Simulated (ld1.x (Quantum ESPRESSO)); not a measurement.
# PBE TM dataset for Ho, fully relativistic all-electron reference.

Input for ld1.x (Quantum ESPRESSO) 7.5:

```
&input
   title='Ho', zed=67., rel=2, dft='PBE', iswitch=3,
   config='[Xe] 4f11 5d0 6s0 6p0', rel_dist='average',
   nld=7, rlderiv=3.00, eminld=-7.0, emaxld=5.0, deld=0.02
 /
 &inputp
   pseudotype=2, tm=.true., lloc=-2, rcloc=1.55,
   nlcc=.false.,
   file_pseudopw='Ho.UPF', file_wfcaegen='ae.wfc', file_wfcncgen='nc.wfc', file_beta='beta', file_chi='chi'
 /
4
5S  1  0   2.00   0.00  1.90  1.90  0.0
5P  2  1   6.00   0.00  1.90  1.90  0.0
5D  3  2   0.00   0.00  2.75  2.75  0.0
4F  4  3  11.00   0.00  1.05  1.05  0.0
 &test
   configts(1)='4f11 5s2 5p6 5d0 6s0 6p0'
 /
```

Command:

```bash
ld1.x < Ho.in > Ho.out
```

Output (shortened: banner, matrices, multipoles, cross overlaps and the repeated all-electron block are left out):

```
Program LD1 v.7.5
     --------------------------- All-electron run ----------------------------

     Ho
     dirac relativistic calculation

     atomic number is 67.00
     dft =PBE   lsd =0 sic =0 latt =0  beta=0.20 tr2=1.0E-14
     Exchange-correlation= PBE
                           (   1   4   3   4   0   0   0)
     mesh =1265 r(mesh) =  99.01857 a.u. xmin = -7.00 dx = 0.01250
     1 Ry =  13.60569312 eV, c = 137.03599908

     n l j   nl                  e(Ry)          e(Ha)          e(eV)
     Spin orbit split results
     1 0 0.5 1S 1( 2.00)     -4075.5857     -2037.7928    -55451.1679
     2 0 0.5 2S 1( 2.00)      -682.1805      -341.0903     -9281.5390
     2 1 0.5 2P 1( 2.00)      -649.2743      -324.6372     -8833.8272
     2 1 1.5 2P 1( 4.00)      -586.2864      -293.1432     -7976.8330
     3 0 0.5 3S 1( 2.00)      -153.1561       -76.5781     -2083.7952
     3 1 0.5 3P 1( 2.00)      -138.7730       -69.3865     -1888.1029
     3 1 1.5 3P 1( 4.00)      -125.6161       -62.8081     -1709.0947
     4 0 0.5 4S 1( 2.00)       -31.0814       -15.5407      -422.8846
     4 1 0.5 4P 1( 2.00)       -25.3725       -12.6862      -345.2104
     4 1 1.5 4P 1( 4.00)       -22.4230       -11.2115      -305.0811
     3 2 1.5 3D 1( 4.00)      -100.9841       -50.4921     -1373.9590
     3 2 2.5 3D 1( 6.00)       -98.1098       -49.0549     -1334.8513
     5 0 0.5 5S 1( 2.00)        -4.7449        -2.3725       -64.5582
     5 1 0.5 5P 1( 2.00)        -3.2084        -1.6042       -43.6521
     5 1 1.5 5P 1( 4.00)        -2.8373        -1.4187       -38.6040
     4 2 1.5 4D 1( 4.00)       -13.0325        -6.5162      -177.3156
     4 2 2.5 4D 1( 6.00)       -12.4975        -6.2488      -170.0372
     4 3 2.5 4F 1( 4.71)        -1.3088        -0.6544       -17.8068
     4 3 3.5 4F 1( 6.29)        -1.2367        -0.6184       -16.8267
     5 2 1.5 5D 1( 0.00)        -1.0085        -0.5042       -13.7211
     5 2 2.5 5D 1( 0.00)        -0.9834        -0.4917       -13.3800
     6 0 0.5 6S 1( 0.00)        -1.0801        -0.5400       -14.6950
     6 1 0.5 6P 1( 0.00)        -0.7839        -0.3919       -10.6655
     6 1 1.5 6P 1( 0.00)        -0.7377        -0.3689       -10.0370
     Averaged results
     1 0     1S 1( 2.00)     -4075.5857     -2037.7928    -55451.1679
     2 0     2S 1( 2.00)      -682.1805      -341.0903     -9281.5390
     2 1     2P 1( 6.00)      -607.2824      -303.6412     -8262.4977
     3 0     3S 1( 2.00)      -153.1561       -76.5781     -2083.7952
     3 1     3P 1( 6.00)      -130.0018       -65.0009     -1768.7641
     4 0     4S 1( 2.00)       -31.0814       -15.5407      -422.8846
     4 1     4P 1( 6.00)       -23.4062       -11.7031      -318.4575
     3 2     3D 1(10.00)       -99.2595       -49.6298     -1350.4944
     5 0     5S 1( 2.00)        -4.7449        -2.3725       -64.5582
     5 1     5P 1( 6.00)        -2.9610        -1.4805       -40.2867
     4 2     4D 1(10.00)       -12.7115        -6.3557      -172.9485
     4 3     4F 1(11.00)        -1.2676        -0.6338       -17.2468
     5 2     5D 1( 0.00)        -0.9934        -0.4967       -13.5164
     6 0     6S 1( 0.00)        -1.0801        -0.5400       -14.6950
     6 1     6P 1( 0.00)        -0.7531        -0.3766       -10.2465

     final scf error:  4.6E-15 reached in  27 iterations

     Etot =  -25255.595759 Ry,  -12627.797879 Ha, -343619.885532 eV

     Ekin =   27794.096470 Ry,   13897.048235 Ha,  378157.947207 eV
     Encl =  -62320.168290 Ry,  -31160.084145 Ha, -847909.085131 eV
     Eh   =    9813.497652 Ry,    4906.748826 Ha,  133519.437514 eV
     Exc  =    -543.021591 Ry,    -271.510795 Ha,   -7388.185122 eV

     normalization and overlap integrals

     s(1S/1S) =  1.000000  <r> =   0.0207  <r2> =    0.0006  r(max) =   0.0132
     s(2S/2S) =  1.000000  <r> =   0.0875  <r2> =    0.0091  r(max) =   0.0749
     s(2P/2P) =  1.000000  <r> =   0.0729  <r2> =    0.0066  r(max) =   0.0569
     s(2P/2P) =  1.000000  <r> =   0.0801  <r2> =    0.0078  r(max) =   0.0621
     s(3S/3S) =  1.000000  <r> =   0.2294  <r2> =    0.0603  r(max) =   0.2113
     s(3P/3P) =  1.000000  <r> =   0.2191  <r2> =    0.0559  r(max) =   0.1985
     s(3P/3P) =  1.000000  <r> =   0.2326  <r2> =    0.0628  r(max) =   0.2113
     s(4S/4S) =  1.000000  <r> =   0.5188  <r2> =    0.3041  r(max) =   0.4821
     s(4P/4P) =  1.000000  <r> =   0.5286  <r2> =    0.3183  r(max) =   0.4881
     s(4P/4P) =  1.000000  <r> =   0.5596  <r2> =    0.3565  r(max) =   0.5131
     s(3D/3D) =  1.000000  <r> =   0.2054  <r2> =    0.0496  r(max) =   0.1687
     s(3D/3D) =  1.000000  <r> =   0.2095  <r2> =    0.0515  r(max) =   0.1708
     s(5S/5S) =  1.000000  <r> =   1.2764  <r2> =    1.8353  r(max) =   1.1420
     s(5P/5P) =  1.000000  <r> =   1.4381  <r2> =    2.3518  r(max) =   1.2465
     s(5P/5P) =  1.000000  <r> =   1.5429  <r2> =    2.7081  r(max) =   1.3268
     s(4D/4D) =  1.000000  <r> =   0.5903  <r2> =    0.4048  r(max) =   0.5196
     s(4D/4D) =  1.000000  <r> =   0.6013  <r2> =    0.4200  r(max) =   0.5261
     s(4F/4F) =  1.000000  <r> =   0.8330  <r2> =    0.9423  r(max) =   0.5196
     s(4F/4F) =  1.000000  <r> =   0.8516  <r2> =    0.9920  r(max) =   0.5261
     s(5D/5D) =  1.000000  <r> =   2.4241  <r2> =    6.9155  r(max) =   1.8829
     s(5D/5D) =  1.000000  <r> =   2.4816  <r2> =    7.2395  r(max) =   1.9306
     s(6S/6S) =  1.000000  <r> =   3.3443  <r2> =   12.4966  r(max) =   3.0277
     s(6P/6P) =  1.000000  <r> =   3.9831  <r2> =   17.7766  r(max) =   3.5619
     s(6P/6P) =  1.000000  <r> =   4.1907  <r2> =   19.6747  r(max) =   3.7917

     ------------------------ End of All-electron run ------------------------

     --------------------- Generating NC pseudopotential ---------------------

      Generating local potential from pseudized AE potential:
      Matching radius rcloc =   1.5500
      Enforcing V''(0)=0 (lloc=-2)

      Local pseudo, rcloc= 1.561 Estimated cut-off energy=    13.00 Ry

     Fully relativistic calculation: |psi|^2

     Wfc 5S LC norm =  0.99970968 SC norm =  0.00029030 missing  0.00000002

     Wfc 5P LC norm =  0.99977288 SC norm =  0.00022707 missing  0.00000005

     Wfc 5P LC norm =  0.99980211 SC norm =  0.00019767 missing  0.00000022

     Wfc 5D LC norm =  0.99992260 SC norm =  0.00007734 missing  0.00000005

     Wfc 5D LC norm =  0.99992644 SC norm =  0.00007006 missing  0.00000350

     Wfc 4F LC norm =  0.99939448 SC norm =  0.00060552 missing  0.00000000

     Wfc 4F LC norm =  0.99941020 SC norm =  0.00058968 missing  0.00000012

      Wfc   5S  rcut= 1.907  Using Troullier-Martins method

      Wfc   5P  rcut= 1.907  Using Troullier-Martins method

      Wfc   5P  rcut= 1.907  Using Troullier-Martins method

      Wfc   5D  rcut= 2.774  Using Troullier-Martins method

      Wfc   5D  rcut= 2.774  Using Troullier-Martins method

      Wfc   4F  rcut= 1.046  Using Troullier-Martins method

      Wfc   4F  rcut= 1.046  Using Troullier-Martins method

     ------------------- End of pseudopotential generation -------------------

     Computing logarithmic derivative in   3.00891
     Computing logarithmic derivative in   3.00891
     Computing the partial wave expansion
     R is outside the sphere for l=    0 j= 0.50
     R is outside the sphere for l=    1 j= 0.50
     R is outside the sphere for l=    1 j= 1.50
     R is outside the sphere for l=    2 j= 1.50
     R is outside the sphere for l=    2 j= 2.50
     R is outside the sphere for l=    3 j= 2.50
     R is outside the sphere for l=    3 j= 3.50

     ---------------------- Testing the pseudopotential ----------------------

     Ho
     dirac relativistic calculation

     atomic number is 67.00   valence charge is 21.00
     dft =PBE   lsd =0 sic =0 latt =0  beta=0.20 tr2=1.0E-14
     mesh =1265 r(mesh) =  99.01857 xmin = -7.00 dx = 0.01250

     n l  j  nl             e AE (Ry)       e PS (Ry)    De AE-PS (Ry)
     4 3 2.5 4F   1( 4.71)       -1.30878       -1.30863       -0.00015
     4 3 3.5 4F   1( 6.29)       -1.23674       -1.23678        0.00003
     1 0 0.5 5S   1( 2.00)       -4.74494       -4.74494       -0.00000
     2 1 0.5 5P   1( 2.00)       -3.20837       -3.20837        0.00000
     2 1 1.5 5P   1( 4.00)       -2.83734       -2.83735        0.00001
     3 2 1.5 5D   1( 0.00)       -1.00848       -1.00848       -0.00000
     3 2 2.5 5D   1( 0.00)       -0.98341       -0.98341        0.00000
     2 0 0.5 6S   1( 0.00)       -1.08006       -1.09746        0.01740  !
     3 1 0.5 6P   1( 0.00)       -0.78390       -0.78574        0.00184
     3 1 1.5 6P   1( 0.00)       -0.73770       -0.74028        0.00258

     eps = 9.0E-15  iter = 12

     Etot =  -25255.595759 Ry,  -12627.797879 Ha, -343619.885532 eV
     Etotps =  -332.737744 Ry,    -166.368872 Ha,   -4527.127638 eV

     Ekin =     411.758000 Ry,     205.879000 Ha,    5602.252983 eV
     Encl =    -715.803223 Ry,    -357.901612 Ha,   -9738.998995 eV
     Ehrt =     301.365976 Ry,     150.682988 Ha,    4100.292993 eV
     Ecxc =     -32.439221 Ry,     -16.219610 Ha,    -441.358085 eV
     Epseu=    -297.619276 Ry,    -148.809638 Ha,   -4049.316534 eV

     ---------------------- End of pseudopotential test ----------------------
```

Generation and configuration tests took about 3.5 s on one core of a shared server CPU.

Transferability test of the new file with ld1.x, input:

```
&input
   title='Ho', zed=67., rel=2, dft='PBE', iswitch=2,
   config='[Xe] 4f11 5d0 6s0 6p0', rel_dist='average'
 /
 &test
   file_pseudo='Ho.UPF', nconf=8,
   configts(1)='4f11 5s2 5p6 5d0 6s0 6p0',
   configts(2)='4f11 5s2 5p6 5d0 6s2 6p0',
   configts(3)='4f11 5s2 5p6 5d0 6s1 6p0',
   configts(4)='4f10 5s2 5p6 5d0 6s0 6p0',
   configts(5)='4f11 5s2 5p6 5d0 6s0 6p2',
   configts(6)='4f9 5s2 5p6 5d0 6s0 6p0',
   configts(7)='4f11 5s2 5p6 5d0.5 6s1.5 6p0',
   configts(8)='4f11 5s2 5p6 5d1 6s1 6p0'
 /
```

```bash
ld1.x < Ho.test.in > Ho.test.out
```

Pseudopotential blocks of its output, shortened (energy terms left out):

```
     ---------------------- Testing the pseudopotential ----------------------

     n l  j  nl             e AE (Ry)       e PS (Ry)    De AE-PS (Ry)
     4 3 2.5 4F   1( 4.71)       -1.30878       -1.30863       -0.00015
     4 3 3.5 4F   1( 6.29)       -1.23674       -1.23678        0.00003
     1 0 0.5 5S   1( 2.00)       -4.74494       -4.74494        0.00000
     2 1 0.5 5P   1( 2.00)       -3.20837       -3.20837        0.00000
     2 1 1.5 5P   1( 4.00)       -2.83734       -2.83735        0.00001
     3 2 1.5 5D   1( 0.00)       -1.00848       -1.00848       -0.00000
     3 2 2.5 5D   1( 0.00)       -0.98341       -0.98341        0.00000
     2 0 0.5 6S   1( 0.00)       -1.08006       -1.09746        0.01740  !
     3 1 0.5 6P   1( 0.00)       -0.78390       -0.78574        0.00184
     3 1 1.5 6P   1( 0.00)       -0.73770       -0.74028        0.00258

     eps = 1.2E-15  iter = 12

     Etot =  -25255.595759 Ry,  -12627.797879 Ha, -343619.885532 eV
     Etotps =  -332.737748 Ry,    -166.368874 Ha,   -4527.127687 eV

     ---------------------- End of pseudopotential test ----------------------

          ---------------------- Testing the pseudopotential ----------------------

     n l  j  nl             e AE (Ry)       e PS (Ry)    De AE-PS (Ry)
     4 3 2.5 4F   1( 4.71)       -0.27118       -0.25301       -0.01817  !
     4 3 3.5 4F   1( 6.29)       -0.19942       -0.18160       -0.01782  !
     1 0 0.5 5S   1( 2.00)       -3.69595       -3.68214       -0.01382  !
     2 1 0.5 5P   1( 2.00)       -2.16259       -2.14914       -0.01345  !
     2 1 1.5 5P   1( 4.00)       -1.79491       -1.78183       -0.01308  !
     3 2 1.5 5D   1( 0.00)       -0.08538       -0.07767       -0.00771  !
     3 2 2.5 5D   1( 0.00)       -0.07167       -0.06437       -0.00730  !
     2 0 0.5 6S   1( 2.00)       -0.27857       -0.28108        0.00250
     3 1 0.5 6P   1( 0.00)       -0.09610       -0.09239       -0.00371
     3 1 1.5 6P   1( 0.00)       -0.07976       -0.07652       -0.00323

     eps = 9.8E-15  iter = 17

     Etot =  -25256.927817 Ry,  -12628.463909 Ha, -343638.009113 eV
     Etotps =  -334.086888 Ry,    -167.043444 Ha,   -4545.483676 eV
     dEtot_ae =      -1.332059 Ry
     dEtot_ps =      -1.349140 Ry,   Delta E=       0.017082 Ry

     ---------------------- End of pseudopotential test ----------------------

          ---------------------- Testing the pseudopotential ----------------------

     n l  j  nl             e AE (Ry)       e PS (Ry)    De AE-PS (Ry)
     4 3 2.5 4F   1( 4.71)       -0.74875       -0.73669       -0.01206  !
     4 3 3.5 4F   1( 6.29)       -0.67688       -0.66512       -0.01176  !
     1 0 0.5 5S   1( 2.00)       -4.17866       -4.16987       -0.00880  !
     2 1 0.5 5P   1( 2.00)       -2.64475       -2.63638       -0.00837  !
     2 1 1.5 5P   1( 4.00)       -2.27622       -2.26815       -0.00807  !
     3 2 1.5 5D   1( 0.00)       -0.50943       -0.50392       -0.00551  !
     3 2 2.5 5D   1( 0.00)       -0.48958       -0.48421       -0.00536  !
     2 0 0.5 6S   1( 1.00)       -0.65781       -0.66576        0.00794  !
     3 1 0.5 6P   1( 0.00)       -0.42179       -0.41933       -0.00246
     3 1 1.5 6P   1( 0.00)       -0.39241       -0.39041       -0.00200

     eps = 5.7E-15  iter = 14

     Etot =  -25256.463912 Ry,  -12628.231956 Ha, -343631.697359 eV
     Etotps =  -333.618024 Ry,    -166.809012 Ha,   -4539.104460 eV
     dEtot_ae =      -0.868153 Ry
     dEtot_ps =      -0.880277 Ry,   Delta E=       0.012123 Ry

     ---------------------- End of pseudopotential test ----------------------

          ---------------------- Testing the pseudopotential ----------------------

     n l  j  nl             e AE (Ry)       e PS (Ry)    De AE-PS (Ry)
     4 3 2.5 4F   1( 4.29)       -2.61857       -2.63088        0.01231  !
     4 3 3.5 4F   1( 5.71)       -2.54147       -2.55351        0.01203  !
     1 0 0.5 5S   1( 2.00)       -5.88035       -5.89377        0.01342  !
     2 1 0.5 5P   1( 2.00)       -4.29053       -4.28939       -0.00113
     2 1 1.5 5P   1( 4.00)       -3.88571       -3.88229       -0.00342
     3 2 1.5 5D   1( 0.00)       -1.85268       -1.84477       -0.00792  !
     3 2 2.5 5D   1( 0.00)       -1.81567       -1.80810       -0.00757  !
     2 0 0.5 6S   1( 0.00)       -1.71825       -1.76083        0.04258  !
     3 1 0.5 6P   1( 0.00)       -1.34216       -1.34763        0.00546  !
     3 1 1.5 6P   1( 0.00)       -1.27259       -1.28016        0.00757  !

     eps = 4.1E-15  iter = 13

     Etot =  -25253.693867 Ry,  -12626.846933 Ha, -343594.008975 eV
     Etotps =  -330.830035 Ry,    -165.415017 Ha,   -4501.171929 eV
     dEtot_ae =       1.901892 Ry
     dEtot_ps =       1.907713 Ry,   Delta E=      -0.005821 Ry

     ---------------------- End of pseudopotential test ----------------------

          ---------------------- Testing the pseudopotential ----------------------

     n l  j  nl             e AE (Ry)       e PS (Ry)    De AE-PS (Ry)
     4 3 2.5 4F   1( 4.71)       -0.47518       -0.47285       -0.00233
     4 3 3.5 4F   1( 6.29)       -0.40329       -0.40113       -0.00215
     1 0 0.5 5S   1( 2.00)       -3.90747       -3.90542       -0.00205
     2 1 0.5 5P   1( 2.00)       -2.37265       -2.37023       -0.00241
     2 1 1.5 5P   1( 4.00)       -2.00322       -2.00081       -0.00242
     3 2 1.5 5D   1( 0.00)       -0.23326       -0.23167       -0.00159
     3 2 2.5 5D   1( 0.00)       -0.21452       -0.21299       -0.00153
     2 0 0.5 6S   1( 0.00)       -0.38870       -0.39839        0.00969  !
     3 1 0.5 6P   1( 0.67)       -0.18440       -0.18432       -0.00009
     3 1 1.5 6P   1( 1.33)       -0.16354       -0.16367        0.00013

     eps = 9.4E-15  iter = 16

     Etot =  -25256.515499 Ry,  -12628.257749 Ha, -343632.399232 eV
     Etotps =  -333.659046 Ry,    -166.829523 Ha,   -4539.662591 eV
     dEtot_ae =      -0.919740 Ry
     dEtot_ps =      -0.921298 Ry,   Delta E=       0.001558 Ry

     ---------------------- End of pseudopotential test ----------------------

          ---------------------- Testing the pseudopotential ----------------------

     n l  j  nl             e AE (Ry)       e PS (Ry)    De AE-PS (Ry)
     4 3 2.5 4F   1( 3.86)       -4.13032       -4.15153        0.02121  !
     4 3 3.5 4F   1( 5.14)       -4.04807       -4.06857        0.02050  !
     1 0 0.5 5S   1( 2.00)       -7.13726       -7.17413        0.03687  !
     2 1 0.5 5P   1( 2.00)       -5.48694       -5.48548       -0.00146
     2 1 1.5 5P   1( 4.00)       -5.04311       -5.03624       -0.00687  !
     3 2 1.5 5D   1( 0.00)       -2.81895       -2.79650       -0.02245  !
     3 2 2.5 5D   1( 0.00)       -2.77003       -2.74856       -0.02147  !
     2 0 0.5 6S   1( 0.00)       -2.43726       -2.53240        0.09515  !
     3 1 0.5 6P   1( 0.00)       -1.98913       -2.00288        0.01375  !
     3 1 1.5 6P   1( 0.00)       -1.89588       -1.91493        0.01904  !

     eps = 6.1E-16  iter = 16

     Etot =  -25250.379941 Ry,  -12625.189971 Ha, -343548.920717 eV
     Etotps =  -327.498770 Ry,    -163.749385 Ha,   -4455.847762 eV
     dEtot_ae =       5.215818 Ry
     dEtot_ps =       5.238978 Ry,   Delta E=      -0.023160 Ry

     ---------------------- End of pseudopotential test ----------------------

          ---------------------- Testing the pseudopotential ----------------------

     n l  j  nl             e AE (Ry)       e PS (Ry)    De AE-PS (Ry)
     4 3 2.5 4F   1( 4.71)       -0.24480       -0.23438       -0.01043  !
     4 3 3.5 4F   1( 6.29)       -0.17307       -0.16290       -0.01017  !
     1 0 0.5 5S   1( 2.00)       -3.66642       -3.65861       -0.00781  !
     2 1 0.5 5P   1( 2.00)       -2.13470       -2.12624       -0.00846  !
     2 1 1.5 5P   1( 4.00)       -1.76824       -1.75986       -0.00838  !
     3 2 1.5 5D   1( 0.20)       -0.07406       -0.06933       -0.00473
     3 2 2.5 5D   1( 0.30)       -0.06153       -0.05711       -0.00443
     2 0 0.5 6S   1( 1.50)       -0.27152       -0.27611        0.00459
     3 1 0.5 6P   1( 0.00)       -0.09470       -0.09266       -0.00205
     3 1 1.5 6P   1( 0.00)       -0.07957       -0.07788       -0.00170

     eps = 8.8E-15  iter = 17

     Etot =  -25256.826132 Ry,  -12628.413066 Ha, -343636.625615 eV
     Etotps =  -333.980441 Ry,    -166.990220 Ha,   -4544.035383 eV
     dEtot_ae =      -1.230373 Ry
     dEtot_ps =      -1.242693 Ry,   Delta E=       0.012319 Ry

     ---------------------- End of pseudopotential test ----------------------

          ---------------------- Testing the pseudopotential ----------------------

     n l  j  nl             e AE (Ry)       e PS (Ry)    De AE-PS (Ry)
     4 3 2.5 4F   1( 4.71)       -0.22876       -0.22467       -0.00410
     4 3 3.5 4F   1( 6.29)       -0.15706       -0.15313       -0.00393
     1 0 0.5 5S   1( 2.00)       -3.64769       -3.64463       -0.00305
     2 1 0.5 5P   1( 2.00)       -2.11733       -2.11277       -0.00456
     2 1 1.5 5P   1( 4.00)       -1.75188       -1.74717       -0.00471
     3 2 1.5 5D   1( 0.40)       -0.06941       -0.06690       -0.00250
     3 2 2.5 5D   1( 0.60)       -0.05777       -0.05546       -0.00231
     2 0 0.5 6S   1( 1.00)       -0.26924       -0.27556        0.00632  !
     3 1 0.5 6P   1( 0.00)       -0.09649       -0.09569       -0.00080
     3 1 1.5 6P   1( 0.00)       -0.08220       -0.08161       -0.00059

     eps = 9.8E-15  iter = 17

     Etot =  -25256.723139 Ry,  -12628.361570 Ha, -343635.224322 eV
     Etotps =  -333.872986 Ry,    -166.936493 Ha,   -4542.573389 eV
     dEtot_ae =      -1.127380 Ry
     dEtot_ps =      -1.135238 Ry,   Delta E=       0.007858 Ry

     ---------------------- End of pseudopotential test ----------------------
```
